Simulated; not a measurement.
CH4FOSb, SMILES `O[CH](F)[SbH2]` at its PBE0-D4/def2-TZVP geometry, where that method's forces vanish. The species carries charge 0 and has multiplicity 1. Sb takes the def2 core potential.

| atom | x (Å) | y (Å) | z (Å) |
| --- | --- | --- | --- |
| O1 | -0.8022 | -1.1924 | 0.0145 |
| C2 | 0.4575 | -0.6852 | -0.1222 |
| F3 | 0.9178 | -0.8715 | -1.4202 |
| Sb4 | 0.6907 | 1.4774 | 0.2800 |
| H5 | -1.4335 | -0.6071 | -0.4164 |
| H6 | 1.1086 | -1.2673 | 0.5334 |
| H7 | -0.7432 | 1.7844 | -0.6074 |
| H8 | -0.1957 | 1.3617 | 1.7383 |

For each bond, give half the difference of the two atoms' forces along it (eV/Å; positive pushes the atoms apart) under PBE-D4, r2SCAN-D4, B3LYP-D4, ωB97M-V in def2-TZVPP. (An estimate is asked.)

Computed: 
| bond | length (Å) | PBE-D4 | r2SCAN-D4 | B3LYP-D4 | ωB97M-V |
| --- | --- | --- | --- | --- | --- |
| O1–C2 | 1.365 | 0.22 | 0.18 | 0.22 | 0.33 |
| O1–H5 | 0.963 | 0.40 | 0.01 | -0.05 | -0.11 |
| C2–F3 | 1.390 | 0.53 | 0.31 | 0.36 | 0.25 |
| C2–Sb4 | 2.212 | 0.15 | 0.06 | 0.12 | -0.29 |
| C2–H6 | 1.092 | 0.05 | -0.11 | -0.24 | -0.17 |
| Sb4–H7 | 1.714 | 0.25 | 0.03 | 0.08 | -0.15 |
| Sb4–H8 | 1.710 | 0.23 | 0.03 | 0.07 | -0.14 |

B3LYP here is the variant with VWN-RPA as its local correlation; programs differ in this.

Wall-clock times of runs on this molecule (8 atoms): PBE-D4/def2-TZVPP single point, 1.8 s; PBE0-D4/def2-TZVPP single point, 1.9 s; r2SCAN-D4/def2-TZVPP single point, 3.4 s; B97M-V/def2-TZVPP single point, 7 s; PBE0-D4/def2-TZVP relaxation, 26 s; PBE0-D4/def2-TZVP vibrational analysis, 80 s. They ran on 4 threads (processor not recorded). The program was a development build.
